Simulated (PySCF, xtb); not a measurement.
Constitutional and geometric isomers with formula C3H6Si. All species are isolated molecules in the gas phase. One relaxed conformer stands for each flexible species; it need not be the lowest. Strings in code marks are SMILES.

Quantity: electronic energy of isomers of C3H6Si relative to `C1=C[SiH2]C1`, in eV.

Level 1: PBE-D3(BJ)/def2-TZVP (PySCF)
Level 2: GFN2-xTB (xtb)

| species | level 1 | level 2 |
|---|---|---|
| `C1=[SiH]CC1` | 0.94 | 0.85 |
| `C[SiH]1C=C1` | 0.408 | 1.44 |
| `CC=C=[SiH2]` | 1.21 | 0.85 |
